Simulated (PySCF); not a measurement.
Ligand series L-Au-X. Isolated molecules, 0 K electronic values unless said otherwise. One relaxed conformer stands for each flexible species; it need not be the lowest. Multiplicities are imposed; where one is given, others were not computed.

Method: PBE-D3(BJ)/def2-TZVP // PBE-D3(BJ)/def2-SVP run with PySCF 2.14.0. 

A: L = H2O, X = F
B: L = CNH, X = H ([Au(CNH)(H)])
C: L = CO, X = H ([Au(CO)(H)])
D: L = CO, X = CN ([Au(CO)(CN)])
E: L = H2O, X = OH ([Au(H2O)(OH)])
F: L = CNH, X = OH

Task: Pick the species with the highest mean distance from the central atom to its bonded neighbours.

Result: E (2.061 Å); next is A (2.028 Å).
